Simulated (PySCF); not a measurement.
Species: CH7FSSi2.
Numbering: `[F:1][SiH2:2][S:3][CH2:4][SiH3:5]` (hydrogens: H6, H7 on Si2; H8, H9 on C4; H10, H11, H12 on Si5)

Computed by this run: PBE0-D3(BJ)/def2-SVP geometry optimisation, gas phase in PySCF 2.14.0; density fitting, grid level 1; the optimiser is geomeTRIC in internal coordinates, started from a GFN2-xTB structure with every atom displaced at random (about 0.01 Å).

Step 0: E = -30434.9033 eV
```
atom  x, y, z in Å  |  force x, y, z in eV/Å
F1      1.8556   -1.5950    0.5297   -0.107  -0.102   0.150
Si2     2.1050   -0.2128   -0.2912   -0.733  -0.135   0.930
S3      0.8521    1.3043    0.5437    0.918   0.453  -0.148
C4     -0.6065    0.3667    0.9953   -1.014  -0.061  -0.607
Si5    -1.7871    0.0674   -0.5054    0.768   0.306   1.450
H6      3.4752    0.1738   -0.0267    0.728   0.364  -0.160
H7      1.7598   -0.5512   -1.6515   -0.015  -0.097  -0.904
H8     -1.1113    0.9832    1.7491   -0.151   0.070   0.061
H9     -0.3249   -0.5545    1.4953    0.117  -0.507   0.168
H10    -2.1178    1.3677   -1.0720   -0.219   0.554  -0.340
H11    -1.0929   -0.7654   -1.4630    0.375  -0.509  -0.681
H12    -2.9677   -0.6125    0.0153   -0.667  -0.337   0.080
```

Q: Estimate the geometry and energy of step 1. (The exact step hangs on the optimiser's Hessian estimate; all steps are aligned on step 0, rigid shifts and turns removed.)

A: E = -30435.0690 eV, largest force 0.224 eV/Å
```
atom  x, y, z in Å  |  force x, y, z in eV/Å
F1      1.8883   -1.5884    0.6410    0.063  -0.043  -0.008
Si2     2.0918   -0.2440   -0.2511    0.089   0.162  -0.125
S3      0.9137    1.2955    0.6200   -0.133  -0.094   0.007
C4     -0.6283    0.3586    1.0097    0.105   0.020   0.011
Si5    -1.7644    0.0885   -0.4806    0.010  -0.024  -0.037
H6      3.4953    0.2467   -0.2021    0.000  -0.040   0.095
H7      1.7575   -0.5997   -1.6560   -0.128  -0.077   0.057
H8     -1.1402    0.9728    1.7660   -0.030   0.004  -0.005
H9     -0.3591   -0.5899    1.5036   -0.018   0.043  -0.062
H10    -2.1295    1.4022   -1.0875    0.026  -0.007   0.009
H11    -1.0734   -0.7584   -1.5041   -0.011   0.056   0.055
H12    -3.0120   -0.6122   -0.0402    0.027   0.001   0.005
```

The energy changes by -0.1657 eV. The first-order estimate −F·Δx gives -0.3605 eV and the mean of the old and new forces, exact on a quadratic surface, -0.1595 eV. The step makes an angle of 67° with the force vector and moves no atom by more than 0.191 Å.

What follows is the cost of the whole optimisation. On an Arm Neoverse V1 with one thread, on a shared host, this took 41 s of wall time and 0.48 GiB of memory at its peak.
